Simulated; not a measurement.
Results of a calculation; reference values are marked as such.
Fm+, 99 electrons, occupied as [Xe] 4f14 5d10 5f12 6s1.75 6p6 7s1 6f0.25 (fractional occupations, a model configuration).

Level of theory: scalar-relativistic Kohn-Sham, PBEsol, spin-unpolarised, spherical densities, point nucleus (a radial shooting solver on a logarithmic mesh with Libxc functionals).

Energy parts (eV):
part                       energy
total                  -944907.80
kinetic                1161192.90
electron-nucleus      -2437793.91
Hartree                 346460.48
exchange-correlation    -14767.27

Orbitals (lengths in bohr, moments of r in powers of bohr):
| orbital | occ. | eigenvalue (eV) | <r> | <r^4> |
|---|---|---|---|---|
| 1s | 2 | -142958.7 | 0.01196 | 1.228e-07 |
| 2s | 2 | -27629.99 | 0.05021 | 0.00001611 |
| 2p | 6 | -22150.23 | 0.04812 | 0.00001625 |
| 3s | 2 | -7161.736 | 0.1299 | 0.0005676 |
| 3p | 6 | -5671.539 | 0.1364 | 0.0007313 |
| 3d | 10 | -4555.197 | 0.1247 | 0.0005721 |
| 4s | 2 | -1915.486 | 0.2791 | 0.01101 |
| 4p | 6 | -1431.240 | 0.3048 | 0.01612 |
| 4d | 10 | -1006.042 | 0.3150 | 0.01979 |
| 4f | 14 | -575.8762 | 0.3047 | 0.02009 |
| 5s | 2 | -446.7540 | 0.5659 | 0.1788 |
| 5p | 6 | -291.5055 | 0.6433 | 0.3067 |
| 5d | 10 | -145.9458 | 0.7434 | 0.5925 |
| 5f | 12 | -14.4154 | 1.106 | 5.285 |
| 6s | 1.75 | -69.6179 | 1.248 | 4.388 |
| 6p | 6 | -34.1794 | 1.594 | 12.56 |
| 6f | 0.25 | -1.7332 | 11.49 | 30530 |
| 7s | 1 | -10.8209 | 3.364 | 242.0 |

The highest occupied level is 6f at -1.733 eV. Summed over all electrons, <r^2> = 101.3 bohr^2, which gives a Langevin (diamagnetic) susceptibility term of -80.2 x 10^-6 cm^3/mol.

Timing: the calculation behind this needed 0.33 s on one thread of Arm Neoverse N1. The host was shared with other jobs, which can slow a run.
